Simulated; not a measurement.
Stepwise reaction of `C[Si](F)(F)F` with water, as a gas-phase model of exchange steps in deposition or etching. ΔE in kJ/mol; ΔG adds harmonic PBE0-D4 terms to CCSD(T)/CBS, at 1 bar.

Isolated molecules relaxed with PBE0-D4/def2-TZVP; ΔE leaves out vibrations. CCSD(T)/CBS is the MP2 limit (def2-TZVPP, def2-QZVPP) plus CCSD(T) − MP2 in def2-TZVPP, frozen cores. This one scheme is used for every species. Functionals use def2-TZVPP. B3LYP here is the variant with VWN-RPA as its local correlation; programs differ in this. Each species was taken in one conformer, which may not be the lowest.

| step | reaction | PBE-D4 | B3LYP-D4 | ωB97M-V | CCSD(T)/CBS | ΔG(600 K) |
| --- | --- | --- | --- | --- | --- | --- |
| 1 | `C[Si](F)(F)F` + H₂O → `C[Si](O)(F)F` + H–F | 36.5 | 38.0 | 38.0 | 38.5 | 33.3 |
| 2 | `C[Si](O)(F)F` + H₂O → `C[Si](O)(O)F` + H–F | 43.0 | 45.1 | 44.9 | 44.6 | 46.0 |
| 3 | `C[Si](O)(O)F` + H₂O → `C[Si](O)(O)O` + H–F | 46.2 | 48.6 | 48.2 | 47.3 | 48.5 |

(1) By hand: ΔE of the 3 steps together at CCSD(T)/CBS.

Results:

(1) (38.5) + (44.6) + (47.3) = 130.4 kJ/mol, or 43.5 kJ/mol a step.

In ΔE each step is higher than the one before. All are uphill at CCSD(T)/CBS. ΔG lies between 33.3 and 48.5 kJ/mol a step. PBE-D4 differs from CCSD(T)/CBS by -2.0 to -1.1 kJ/mol a step. Isolated molecules leave out the surface, adducts and barriers. Largest T1 diagnostic: 0.011.

Wall times of runs on species here (2 to 11 atoms): PBE-D4/def2-TZVPP single point (6 runs), 0.2 to 4.2 s each on 2 to 4 threads; PBE0-D4/def2-TZVP vibrational analysis (6 runs), 0.8 s to 1.8 min each on 2 to 4 threads, plus one NVIDIA H100 GPU for one of the runs. They ran on AMD EPYC 7B13 or AMD EPYC 7R13 (where recorded). Some hosts and some GPUs were shared, so the times are rough. The program was a development build.
